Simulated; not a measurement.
Reaction (redistribution): `CB[SiH2]C` + `CO[SiH](F)SC` → `CB[SiH2]SC` + `CO[SiH](C)F`

Computed with an electronic-structure code on PBE0-D4/def2-TZVP structures; ΔE is electronic, products minus reactants. CCSD(T)/CBS is the MP2 limit (def2-TZVPP, def2-QZVPP) plus CCSD(T) − MP2 in def2-TZVPP, frozen cores. Functionals use def2-TZVPP. B3LYP here is the variant with VWN-RPA as its local correlation; programs differ in this. Each species was taken in one conformer, which may not be the lowest.

| level | ΔE (kJ/mol) |
| --- | --- |
| PBE0-D4 | -10.3 |
| PBE | -10.4 |
| r2SCAN | -10.5 |
| B3LYP | -11.3 |
| MP2/def2-TZVPP | -11.1 |
| SCS-MP2/def2-TZVPP | -11.0 |
| HF/CBS(def2) | -12.8 |
| MP2/CBS(def2) | -11.2 |

Q: What does CCSD(T)/CBS give? (Estimate.)

A: Computed: -10.5 kJ/mol. The listed levels differ from it by 0.2, 0.1, 0.0, -0.8, -0.6, -0.5, -2.3, -0.7 kJ/mol.

Largest T1 diagnostic among the species: 0.011.

CCSD(T)/CBS has its own doubt, a few kJ/mol and more with outer-core shells, so smaller differences from it don't rank the levels.

Wall-clock times of runs on species here: PBE0-D4/def2-TZVP vibrational analysis (2 runs), 2.8 to 4.3 min each. They ran on 4 threads of Arm Neoverse V1 (where recorded). Some shared hosts; development build.
